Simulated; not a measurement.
Values are calculated unless marked as measured or tabulated.
Coulomb parameter of the 6d shell of neutral lawrencium in the model configuration [Rn] 5f14 6d0.5 7s1.5 7p1, as a second difference U = [E(n + 0.25) + E(n - 0.25) - 2 E(n)] / (0.25)^2 with all orbitals relaxed. "Bare": the charge of the atom changes with n. "Screened": the 7s shell takes up the change at fixed total charge, which measures U(6d,6d) + U(7s,7s) - 2 U(6d,7s). Level of theory: Dirac Kohn-Sham, BLYP, spin-unpolarised, spherical densities, point nucleus; open shells are shared between the two j in proportion to 2j + 1 (a radial shooting solver on a logarithmic mesh with Libxc functionals).

start: configuration [Rn] 5f14 6d0.5 7s1.5 7p1; E - E(n) (eV) 0.000
bare +0.25: configuration [Rn] 5f14 6d0.75 7s1.5 7p1; E - E(n) (eV) -0.484
bare -0.25: configuration [Rn] 5f14 6d0.25 7s1.5 7p1; E - E(n) (eV) 0.855
screened +0.25: configuration [Rn] 5f14 6d0.75 7s1.25 7p1; E - E(n) (eV) 0.923
screened -0.25: configuration [Rn] 5f14 6d0.25 7s1.75 7p1; E - E(n) (eV) -0.915

U(bare) = 5.932 eV, U(screened by 7s) = 0.131 eV. The step up makes a negative ion, whose loosely bound charge lowers the bare value.

Timing: 5 timed runs behind this needed 0.35 to 0.37 s of wall time each (median 0.36 s), on one thread (processor not recorded).
